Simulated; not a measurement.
Reactions of `BO[SiH](S)Cl`.

Calculated with an electronic-structure code (gas phase, PBE0-D4/def2-TZVP geometries, no zero-point term in ΔE). CCSD(T)/CBS is the MP2 limit (def2-TZVPP, def2-QZVPP) plus CCSD(T) − MP2 in def2-TZVPP, frozen cores. This one scheme is used for every species. No spin–orbit coupling; open shells (•) take unrestricted orbitals. One conformer a species, not always the lowest.

Problem. Order these by ΔE at CCSD(T)/CBS, lowest first. (An estimate is asked.)
A. `BO[SiH](S)Cl` + `N=C(O)Cl` → `BOC(=N)Cl` + `O[SiH](S)Cl`
B. `BO[SiH](S)Cl` + HCl → `S[SiH](Cl)Cl` + `BO`
C. `BO[SiH](S)Cl` + `CB[SiH2][AlH2]` → `C[SiH](S)Cl` + `BOB[SiH2][AlH2]`
D. `BO[SiH](S)Cl` + silanol → `O[SiH2][SiH](S)Cl` + `BO`
E. `BO[SiH](S)Cl` → `B[O]`• + `S[SiH]Cl`•

Solution. C (-3.3 kcal/mol), B (-0.3 kcal/mol), A (+7.0 kcal/mol), D (+23.0 kcal/mol), E (+115.9 kcal/mol).

Largest T1 diagnostic: 0.040, for `B[O]`•, so its coupled-cluster energy is less sure.

Wall times of runs on species here: PBE0-D4/def2-TZVP vibrational analysis (12 runs), 1.5 s to 4.4 min each. They ran on 2 to 4 threads of Arm Neoverse N1 or Arm Neoverse V1 (where recorded). Some shared hosts; development build.
